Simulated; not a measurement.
Species: C$_{3}$H$_{7}$N, charge 0, singlet. C3H7N (SMILES NC1CC1).
B3LYP-D3(BJ)/def2-TZVP minimum from the program:
```xyz
11

C     -0.8497    -0.8470     0.0764
C     -1.0015     0.6153    -0.2526
C      0.2265     0.1266     0.4582
N      1.4480     0.0820    -0.3035
H     -0.6250    -1.5170    -0.7419
H     -1.4652    -1.2665     0.8604
H     -1.7210     1.1983     0.3059
H     -0.8762     0.9048    -1.2868
H      0.2917     0.3716     1.5171
H      1.9213     0.9779    -0.2898
H      2.0862    -0.6120     0.0679
```
Charge 0, spin multiplicity 1.

Quantity: enthalpy of formation at 298 K (by atomisation, with harmonic B3LYP-D3(BJ) thermal terms and the atoms' measured values of the G2/97 table; no spin-orbit terms), in kcal/mol. Open shells are spin-unrestricted; no spin-orbit coupling. CBS(X,Y): correlation extrapolated as X^-3, Hartree-Fock from the larger set. A bracket is a step between two methods taken in the basis named. The functionals are non-relativistic, so their misses hold any scalar relativity. Double hybrids freeze cores in their MP2 part. 'core' is core correlation in cc-pwCVTZ, 'X2C' scalar relativity in cc-pVTZ-DK, both at CCSD(T). For partners of very few electrons the exact lower level stands in for a higher one.

Measured: 18.4 kcal/mol, 77.0 kJ/mol (CRC Handbook, as tabulated in the package chemicals); atomic spin-orbit terms, which the calculations lack, would raise the computed values.

Q: What does PBE/def2-TZVPD give here, and how do the other levels compare?

A: PBE gives -3.9 kcal/mol, 22.3 kcal/mol below it. Errors of the others: r2SCAN/def2-TZVPD 1.8; B3LYP/def2-TZVPD 5.0; wB97M-V/def2-TZVPD -3.1; B2PLYP/def2-TZVPD 13.0; CCSD(T)/CBS(cc-pVTZ,cc-pVQZ) + core + X2C -0.8; CCSD(T)/CBS(cc-pVTZ,cc-pVQZ) + [CCSDT(Q) - CCSD(T)]/cc-pVDZ + core + X2C -1.3 kcal/mol. Nearer than PBE: r2SCAN/def2-TZVPD, B3LYP/def2-TZVPD, wB97M-V/def2-TZVPD, B2PLYP/def2-TZVPD, CCSD(T)/CBS(cc-pVTZ,cc-pVQZ) + core + X2C, CCSD(T)/CBS(cc-pVTZ,cc-pVQZ) + [CCSDT(Q) - CCSD(T)]/cc-pVDZ + core + X2C.
